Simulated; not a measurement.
Program: an electronic-structure code.

The input (input.yaml):

```yaml
crystal:
  periodic: [false, false, false]
  atoms:
    - { symbol: O, position_ang: [0.016975, 1.400562, -0.677173] }
    - { symbol: Si, position_ang: [0.160677, 0.116214, 0.411766] }
    - { symbol: O, position_ang: [0.862631, -1.294847, -0.199657] }
    - { symbol: Cl, position_ang: [-1.853225, -0.403887, 1.080787] }
    - { symbol: H, position_ang: [-0.590873, 1.494327, -1.421228] }
    - { symbol: H, position_ang: [0.998803, 0.583378, 1.531843] }
    - { symbol: H, position_ang: [0.466312, -1.963747, -0.772038] }
basis:
  gaussian: { orbitals: "6-31G" }
hamiltonian:
  xc: pbe0
  dispersion: d4
neb:
  order_check: false
  images: 2
  f_tol: 0.03
  max_iterations: 8
  climbing: true
  final_atoms:
    - { symbol: O, position_ang: [0.02730229, 1.1797683, -0.58601375] }
    - { symbol: Si, position_ang: [-0.21193233, 0.57710478, 1.07118902] }
    - { symbol: O, position_ang: [0.92521765, -0.83248002, 0.18328377] }
    - { symbol: Cl, position_ang: [-2.02521067, -0.83311534, 0.7465392] }
    - { symbol: H, position_ang: [-0.27093849, 2.02703498, -0.94182524] }
    - { symbol: H, position_ang: [0.95981128, -0.41883422, -0.71838976] }
    - { symbol: H, position_ang: [0.65705028, -1.76747849, 0.19951676] }
  initial_path: idpp
  relax_end_points: true
```

Run as:

```bash
$ dft run input.yaml --threads 1 --pin off --max-ram 2048MiB --backend cpu --events-out ev --progress --plain --runs-dir out
```

Question: Does this input run?

Answer: The program refused the input.

```
Error: invalid value for `basis.gaussian`: such a run doesn't read neb.relax_end_points; remove what it names
```

Run time: the PBE0-D4/6-31G path search behind this (7 atoms in its input) lasted 0.02 s of wall time on one thread of Arm Neoverse V1. The host was shared, so the time is rough. The program was a development build.
